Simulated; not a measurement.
Question: The meitnerium ion Mt6+ is in [Rn] 5f14 6d3. All-electron calculation, scalar-relativistic Kohn-Sham, PBEsol, spin-polarised, spherical densities, finite nucleus; Fermi nuclear charge, rms radius of each element as measured or else 0.836 A^(1/3) + 0.57 fm. Program: a radial shooting solver on a logarithmic mesh with Libxc functionals. Open shells are filled with parallel spins first. One electron is removed from 5f, 6s, 6p, 6d in turn, with full relaxation. Which removal costs least, and what does each cost?

Answer: 6d 80.332 eV; 6p 129.78 eV; 5f 135.28 eV; 6s 194.65 eV. The 6d electron leaves first.

Run times: 5 timed runs behind this needed 0.45 to 0.48 s of wall time each (median 0.46 s), on one thread (processor not recorded).
